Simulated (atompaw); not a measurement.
How hard is this Fe (Z = 26) PAW (atompaw) potential?

| Quantity | Value |
| --- | --- |
| Element | Fe |
| Generator | atompaw 4.2.0.5 |
| Type | PAW |
| Functional | PBEsol |
| Relativity | scalar-relativistic |
| Frozen core | [Ne] |
| Valence charge | 16 |
| Reference configuration | 3s2 3p6 3d6 4s1 4p1 |
| Partial waves | 3s (bound); 4s (bound); 3p (bound); 4p (bound); 3d (bound); 3d channel at -0.35 Ry |
| Local potential | troulliermartins scheme with l = 3 at 0 Ry, radius 1.45 bohr |
| Core correction | smooth core density matched at 1.30 bohr |
| Augmentation charge | sinc compensation charge, radius 1.45 bohr; PAW radius 1.65 bohr; waves and projectors: bloechl |

The pseudo-atom Hamiltonian at the reference potential is diagonalised in spherical Bessel functions j_l(qr) that vanish at 20 bohr, with q² up to the cutoff. All-electron valence levels (Ry): 3s -7.0191, 4s -0.4683, 3p -4.5321, 4p -0.1558, 3d -0.6764.

Task: How do the lowest levels (Ry) of each channel move with the cutoff, and are there ghosts?

Result:

```csv
cutoff (Ry),s #1,s #2,p #1,p #2,p #3,d #1,d #2,f #1,Σ f·Δε (mRy)
8,-4.9634,-0.3397,-1.7919,-0.0548,0.0511,0.0273,0.0931,0.0941,25004.6
12,-5.9933,-0.4105,-2.6335,-0.0819,0.0404,-0.0242,0.0544,0.0941,17488.3
18,-6.7149,-0.4525,-3.5323,-0.1119,0.0323,-0.3055,0.0409,0.0941,8892.6
25,-6.9335,-0.4634,-4.1133,-0.1340,0.0277,-0.4932,0.0392,0.0941,3809.9
35,-7.0099,-0.4675,-4.4311,-0.1489,0.0250,-0.6253,0.0385,0.0941,939.1
45,-7.0136,-0.4680,-4.5122,-0.1539,0.0242,-0.6609,0.0383,0.0941,225.7
55,-7.0145,-0.4680,-4.5285,-0.1553,0.0240,-0.6722,0.0383,0.0941,57.3
70,-7.0173,-0.4681,-4.5316,-0.1557,0.0239,-0.6757,0.0383,0.0941,11.7
90,-7.0188,-0.4683,-4.5317,-0.1557,0.0239,-0.6764,0.0383,0.0941,3.3
110,-7.0191,-0.4683,-4.5320,-0.1557,0.0239,-0.6764,0.0383,0.0941,0.7
140,-7.0191,-0.4683,-4.5321,-0.1557,0.0239,-0.6764,0.0382,0.0941,0.0
400,-7.0191,-0.4683,-4.5321,-0.1557,0.0239,-0.6764,0.0381,0.0941,0.0
```

Result: no extra level below or beside the all-electron valence levels (s, p, d, f tested); 10 mRy is reached at 80 Ry and 1 mRy at 110 Ry.

Run time: the atompaw run behind this took 7.6 s of wall time on one thread (processor not recorded).
